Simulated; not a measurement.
The numbers below are computed, except where a source is named.
Correlation energies from several functionals, in hartree. Species: Lr+ [Rn] 5f14 7s2; Rg [Rn] 5f14 6d10 7s1. Level of theory: non-relativistic Kohn-Sham, LDA (Slater exchange, Perdew-Wang correlation), spin-polarised, spherical densities, point nucleus (a radial shooting solver on a logarithmic mesh with Libxc functionals). Every spin shell is full or empty, so the densities are truly spherical. Functionals are evaluated on that one density, not self-consistently.

functional	Lr+	Rg
PW92	-11.049	-12.087
PZ	-11.064	-12.103
Wigner	-5.5409	-6.0215
Chachiyo	-10.939	-11.967
PBEsol	-7.4073	-8.1624
TPSS	-6.6521	-7.3415
revTPSS	-6.7004	-7.3920
B95	-8.3370	-9.1893

Run times: of two timed runs behind this, the shorter took 0.53 s of wall time and the longer 0.56 s, on one thread (processor not recorded).
